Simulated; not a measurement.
The hafnium ion Hf8+, 64 electrons, occupied as [Kr] 4d10 4f11 5s1 5p6 (not the ground configuration). Calculated with a radial shooting solver on a logarithmic mesh with Libxc functionals: scalar-relativistic Kohn-Sham, PBE, spin-polarised, spherical densities, finite nucleus; open shells are filled with parallel spins first (spin-orbit coupling, left out, can overturn this in heavy ions); Fermi nuclear charge, rms radius 5.347 fm.

Unscreened Slater integrals over Kohn-Sham orbitals (eV). They are taken over the spin-up orbitals.

\begin{tabular}{lr}
integral & value \\ \hline
F0(5p,5p) & 21.063 \\
F2(5p,5p) & 11.493 \\
F0(5p,4f) & 25.508 \\
F2(5p,4f) & 8.5055 \\
G2(5p,4f) & 3.5138 \\
G4(5p,4f) & 2.9423 \\
F0(5p,5s) & 22.133 \\
G1(5p,5s) & 15.017 \\
F0(5p,4d) & 26.024 \\
F2(5p,4d) & 7.8389 \\
G1(5p,4d) & 2.1991 \\
G3(5p,4d) & 2.1853 \\
F0(4f,4f) & 41.852 \\
F2(4f,4f) & 20.597 \\
F4(4f,4f) & 13.071 \\
F6(4f,4f) & 9.4467 \\
F0(4f,5s) & 27.826 \\
G3(4f,5s) & 4.2304 \\
F0(4f,4d) & 43.875 \\
F2(4f,4d) & 21.554 \\
F4(4f,4d) & 13.884 \\
G1(4f,4d) & 25.002 \\
G3(4f,4d) & 15.997 \\
G5(4f,4d) & 11.393 \\
F0(5s,5s) & 23.458 \\
F0(5s,4d) & 28.486 \\
G2(5s,4d) & 3.0865 \\
F0(4d,4d) & 46.536 \\
F2(4d,4d) & 23.687 \\
F4(4d,4d) & 15.888 \\
\end{tabular}

Derived for the open shells (J is the average intra-shell exchange parameter used in DFT+U). 4f: F4/F2 = 0.635, F6/F2 = 0.459, J = (286 F2 + 195 F4 + 250 F6)/6435 = 1.678 eV.

Timing: the run behind this took 0.33 s (wall time) on one thread (processor not recorded).
